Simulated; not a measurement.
Computed with an electronic-structure code on PBE0-D4/def2-TZVP structures; ΔE is electronic, products minus reactants. CCSD(T)/CBS is the MP2 limit (def2-TZVPP, def2-QZVPP) plus CCSD(T) − MP2 in def2-TZVPP, frozen cores. DFT in def2-TZVPP. HSE06 is defined as in plane-wave codes. def2 core potentials past Kr. For Sn outer-core shells are correlated without core-valence functions, which leaves a few kJ/mol of doubt a bond. Each species was taken in one conformer, which may not be the lowest.

Reaction (redistribution): `O[Si]1(Cl)CO1` + `[SnH3][SnH3]` → `O[Si]1([SnH3])CO1` + `[Cl][SnH3]`

| level | ΔE (kcal/mol) | difference from CCSD(T)/CBS |
| --- | --- | --- |
| PBE0-D4 | 12.7 | -1.0 |
| HSE06-D4 | 12.7 | -1.0 |
| ωB97M-V | 13.8 | 0.1 |
| revPBE | 10.9 | -2.8 |
| BLYP | 11.5 | -2.2 |
| HSE06 | 12.7 | -1.0 |
| BHLYP | 13.6 | -0.1 |
| HF/def2-SVP | 13.1 | -0.6 |
| MP2/def2-TZVPP | 15.3 | 1.6 |
| SCS-MP2/def2-TZVPP | 14.2 | 0.5 |
| CCSD(T)/CBS | 13.7 | 0 |

Largest T1 diagnostic among the species: 0.014.

At CCSD(T), def2-SVP lies +0.7 kcal/mol from the extrapolated value and def2-TZVPP +0.2 kcal/mol. From BLYP to BHLYP (50 % exact exchange), in def2-TZVPP and without D4, ΔE moves by +2.0 kcal/mol.

CCSD(T)/CBS has its own doubt, a few kJ/mol and more with outer-core shells, so smaller differences from it don't rank the levels.

Wall times of runs on species here (5 to 11 atoms): HSE06-D4/def2-TZVPP single point, 1.2 s on 2 threads; PBE0-D4/def2-TZVP vibrational analysis (4 runs), 15 s to 2.5 min each on 2 to 4 threads. They ran on various AMD EPYC and Arm Neoverse processors (where recorded). Some hosts were shared, and the program was a development build.
